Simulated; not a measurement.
Two isomers of CH5FGeO2: A = `C[O][GeH]([OH])[F]`, B = `OC(F)[O][GeH3]`.

Isolated molecules relaxed with PBE0-D4/def2-TZVP; ΔE leaves out vibrations. CBS: MP2 limit from def2 TZ/QZ plus the TZ coupled-cluster correction, frozen cores. DFT in def2-TZVPP. B3LYP here is the variant with VWN-RPA as its local correlation; programs differ in this. For Ge outer-core shells are correlated without core-valence functions, which leaves a few kJ/mol of doubt a bond. Scalar relativity is left out up to krypton. One conformer a species, not always the lowest.

(1) Which isomer does CCSD(T)/CBS put lower? Give the gap. (Estimate.)

(2) Give E(B) − E(A) in kcal/mol with B2PLYP, PBE-D4, CCSD(T)/def2-TZVPP, MP2/def2-TZVPP, B3LYP, B3LYP-D4, CCSD/def2-TZVPP. (Estimate.)

Largest T1 diagnostic: 0.012.

Results:

(1) The calculation gave: A, by 44.2 kcal/mol.

(2) The calculation gave: B2PLYP 43.9, PBE-D4 38.6, CCSD(T)/def2-TZVPP 43.1, MP2/def2-TZVPP 46.5, B3LYP 41.8, B3LYP-D4 41.7, CCSD/def2-TZVPP 43.4. None reverses the order clearly.

Wall-clock times of runs on species here: CCSD(T)/def2-TZVPP single point (2 runs), 7 s to 4.3 min each. They ran on 2 to 4 threads of AMD EPYC 7R13 or Arm Neoverse V1, plus one NVIDIA H100 GPU for one of the runs. Shared hosts and GPUs; development build.
